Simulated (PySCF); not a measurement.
# Rf⁸⁴⁺: ionisation energy

Rf⁸⁴⁺ [Ar] 3d2 (3F) → Rf⁸⁵⁺ [Ar] 3d1 (2D), as a difference of total energies. Computed with PySCF 2.14 in an even-tempered Gaussian basis (16 s from 32 bohr⁻², ratio 2.5; 13 p from 42 bohr⁻², ratio 2.5; 7 d from 42 bohr⁻², ratio 2.5; 4 f from 150 bohr⁻², ratio 2.7; 3 g from 220 bohr⁻², ratio 2.7), with scalar relativity by spin-free X2C-1e. Correlated levels: outer shells: [Ne] frozen; virtual orbitals above 40 to 60 times the deepest correlated orbital energy dropped. The calculations carry no spin-orbit coupling.

| method | ionisation energy (eV) |
| --- | --- |
| UHF | 11992.5 |
| LDA | 11987.5 |
| PBE | 11990.4 |
| PBE0 | 11991.3 |
| r2SCAN | 11994.3 |
| r2SCAN0 | 11994.2 |
| B2PLYP | 11992.3 |
| MP2 (outer shells) | 11992.3 |
| SCS-MP2 (outer shells) | 11992.2 |

Spin-orbit coupling is strong in these open shells (close to jj coupling). The scalar numbers leave it out and a first-order estimate fails, so it can dominate the gap to the real levels.

Breit and QED terms and the two-electron picture change are absent.

For comparison: 12200 ± 200 eV (theoretical estimate listed by NIST; NIST Atomic Spectra Database, ionization energies).
